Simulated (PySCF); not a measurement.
Identify the compound

Molecular formula: C₅H₁₃FOSi₂. Simulated spectra:

1H NMR (400 MHz, computed): δ 6.75 (m, 1H), 5.53 (m, 2H), 4.23 (s, 2H), 4.02 (s, 3H), 3.85 (q, 2H), 1.24 (t, 3H).

13C{1H} NMR (computed): δ 171.9 (C), 142.7 (CH), 77.1 (CH2), 67.7 (CH2), 13.7 (CH3).

[PySCF 2.14.0 with density-fitted response routines: structure optimised with GFN2-xTB; shielding tensors at PBE0/pcSseg-1 (GIAO); rapidly exchanging positions averaged; in vacuum; relativity neglected; a single conformation]

Chemical shifts δ = σref − σ; TMS for 1H (σref 31.72), 13C (σref 186.93), all at this level.

**Question.** Which of these isomers gave the spectra?
A. C/C(=C\C[SiH3])O[SiH2]CF
B. CCOC/C([SiH3])=C/[SiH2]F
C. CCO[SiH2]C/C([SiH3])=C/F
D. O[SiH2]/C(=C\C[SiH3])CCF

**Answer.** B. 

The formula gives 1 degree of unsaturation (no ring in the answer). 5 carbon signals for 5 carbons: no two carbons are equivalent. Carbon types of the structure: 1 × C, 1 × CH, 2 × CH2, 1 × CH3, leaving 5 H on heteroatoms. δC 171.9: fully substituted alkene carbon. δC 142.7: alkene CH; the olefinic region. δC 77.1: allylic sp3 CH2 bonded to O; pulled downfield by the heteroatom. δC 67.7: sp3 CH2 bonded to O; pulled downfield by the heteroatom. δH 3.85: hydrogen on an sp3 CH2 bonded to O; its carbon carries O, an electronegative neighbour.

The others: CCO[SiH2]C/C([SiH3])=C/F has carbons computed at 165.9, 110.7, 63.6, 20.7, 20.4; O[SiH2]/C(=C\C[SiH3])CCF has carbons computed at 152.7, 143.6, 93.3, 44.9, 19.3, with a different DEPT pattern; C/C(=C\C[SiH3])O[SiH2]CF has carbons computed at 151.9, 111.8, 77.0, 15.5, 10.8.

Splittings by 19F in the carbon and heteronuclear signals aren't shown, as no couplings were computed. Shifts are as computed. Against solution values, carbons near 30 ppm lie about +3 ppm off and those near 130 ppm about +5 ppm. Of 1211 compounds with measured shifts, 218 miss one by over three times the rms of a fit or turn the order of signals round; such compounds aren't used in these exercises. No couplings were computed; multiplicities are counted from neighbouring protons, with m where these are inequivalent, close in shift, in a saturated or five-membered ring or joined by F or P, and br s for small geminal =CH2 splittings.

Time and hardware: 4 timed runs behind this (PBE0/pcSseg-1 NMR shielding; inputs of 22 atoms) took 43 to 63 s of wall time each, on one thread of various Arm Neoverse and Intel Xeon processors. The hosts were shared with other jobs.
